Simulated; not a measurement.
The lead ion Pb3+, configuration [Xe] 4f14 5d9 6s1 5f1 (not the ground configuration). Method: scalar-relativistic Kohn-Sham, SCAN, spin-polarised, spherical densities, finite nucleus; open shells are filled with parallel spins first (spin-orbit coupling, left out, can overturn this in heavy ions); meta-GGA in the generalised Kohn-Sham scheme; Fermi nuclear charge, rms radius 5.5012 fm; computed with a radial shooting solver on a logarithmic mesh with Libxc functionals.

Local quantities along the radius. ELF = 1/(1 + alpha^2) is the electron localisation function; alpha = (tau - tau_W)/tau_unif compares the Pauli kinetic energy density with that of the uniform gas (summed over spins); s = |grad rho|/(2 (3 pi^2)^(1/3) rho^(4/3)) is the reduced gradient. tau is taken from the large components.

r (bohr)    ELF    alpha       s
0.001339  0.999  0.02473  0.7926
0.00183   0.999  0.02856  0.7047
0.0025    0.999  0.03481  0.6474
0.003415  0.998  0.04550  0.6166
0.004666  0.996  0.06507  0.6108
0.006374  0.989   0.1043  0.6296
0.008708  0.964   0.1921  0.6718
0.0119    0.858   0.4065  0.7228
0.01625   0.558   0.8906  0.7136
0.0222    0.337    1.403  0.5257
0.03033   0.458    1.088  0.3038
0.04144   0.707   0.6442  0.3101
0.05661   0.699   0.6568  0.4376
0.07734   0.402    1.220  0.4425
0.1057    0.446    1.114  0.2183
0.1444    0.711   0.6374  0.3068
0.1972    0.474    1.054  0.4929
0.2694    0.353    1.353  0.1928
0.3681    0.709   0.6406  0.2625
0.5069    0.545   0.9132  0.5410
0.6925    0.327    1.433  0.4559
0.946     0.646   0.7395  0.4111
1.292     0.584   0.8438  0.6960
1.766     0.337    1.403   1.071
2.412     0.138    2.500   1.589
3.295     0.028    5.854   1.714
4.502     0.013    8.725   2.120
6.15      0.003    17.62   4.806
8.402     0.000    80.26   16.01

On this mesh the ELF has minima near r = 0.022, 0.091, 0.23, 0.69 bohr, which separate the shells, and maxima near 0.049 (0.74), 0.14 (0.71), 0.37 (0.71), 1.1 (0.67).

Time and hardware: the calculation behind this needed 0.36 s (wall time) on one thread of Arm Neoverse N1. The host was shared with other jobs.
